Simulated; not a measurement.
Results of a calculation; reference values are marked as such.
Species: Rn11+. Configuration: [Xe] 4f14 5d5 6s2 (not the ground configuration). Code: a radial shooting solver on a logarithmic mesh with Libxc functionals. Model: scalar-relativistic Kohn-Sham, PBE, spin-polarised, spherical densities, finite nucleus; open shells are filled with parallel spins first (spin-orbit coupling, left out, can overturn this in heavy ions); Fermi nuclear charge, rms radius 5.6915 fm.

Normalised radial functions P(r) = r R(r), r in bohr:

```
   r/bohr * 5p up, o 5p down (the largest magnitude, 1.19, reaches the edge; | marks zero, & curves that meet)
 0.001598                             &
 0.002461                             &
 0.003791                             |&
 0.005839                             |&
 0.008995                             |  &
  0.01385                             |    &
  0.02134                             |      &
  0.03287                             |       &
  0.05063                             |    &
  0.07737                         &   |
   0.1192                 &           |
   0.1836                            &|
   0.2828                             |                &
   0.4356                             | &
   0.6709  &                          |
    1.033      &                      |
    1.592                        &    |
    2.452                             &
    3.777                             &
```

5p up: eigenvalue -310.66 eV, 3 radial nodes at r = 0.0652, 0.187, 0.449 bohr, <r> = 0.838 bohr, 90 % of the charge inside 1.19 bohr. 5p down: eigenvalue -305.08 eV, 3 radial nodes at r = 0.0652, 0.187, 0.448 bohr, <r> = 0.836 bohr, 90 % of the charge inside 1.19 bohr.

The calculation behind this took 0.29 s on one thread (processor not recorded).
